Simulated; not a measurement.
Values are calculated unless marked as measured or tabulated.
The rutherfordium ion Rf3+, 101 electrons, occupied as [Rn] 5f14 7s1. Level of theory: scalar-relativistic Kohn-Sham, LDA (Slater exchange, Perdew-Wang correlation), spin-polarised, spherical densities, finite nucleus; open shells are filled with parallel spins first (spin-orbit coupling, left out, can overturn this in heavy ions); Fermi nuclear charge, rms radius 5.95 fm (estimated from 0.836 A^(1/3) + 0.57 fm) (a radial shooting solver on a logarithmic mesh with Libxc functionals).

Normalised radial functions P(r) = r R(r), r in bohr:

r,6s down,5f down
0.001434,0.1263,0.0000
0.001944,0.1427,0.0000
0.002655,0.1564,0.0000
0.003628,0.1629,0.0000
0.004916,0.1564,0.0000
0.006716,0.1293,0.0001
0.009176,0.0742,0.0002
0.01254,-0.0116,0.0007
0.01699,-0.1149,0.0021
0.02321,-0.2086,0.0059
0.03171,-0.2308,0.0163
0.04332,-0.1205,0.0420
0.05871,0.1075,0.0971
0.0802,0.3125,0.2054
0.1096,0.2347,0.3737
0.1497,-0.1717,0.5537
0.2029,-0.4510,0.6069
0.2771,-0.1000,0.3647
0.3786,0.5462,-0.2012
0.5131,0.4717,-0.8116
0.701,-0.4361,-1.1233
0.9577,-1.1099,-1.0058
1.308,-0.9608,-0.6655
1.773,-0.4627,-0.3446
2.422,-0.1205,-0.1306
3.309,-0.0153,-0.0335
4.521,-0.0008,-0.0050
6.128,0.0000,-0.0004
8.371,0.0000,0.0000

6s down: eigenvalue -106.03 eV, 5 radial nodes at r = 0.0121, 0.0515, 0.133, 0.290, 0.613 bohr, <r> = 1.14 bohr, 90 % of the charge inside 1.61 bohr. 5f down: eigenvalue -46.159 eV, 1 radial node at r = 0.343 bohr, <r> = 0.933 bohr, 90 % of the charge inside 1.46 bohr.

Time and hardware: the calculation behind this took 0.47 s of wall time on one thread (processor not recorded).
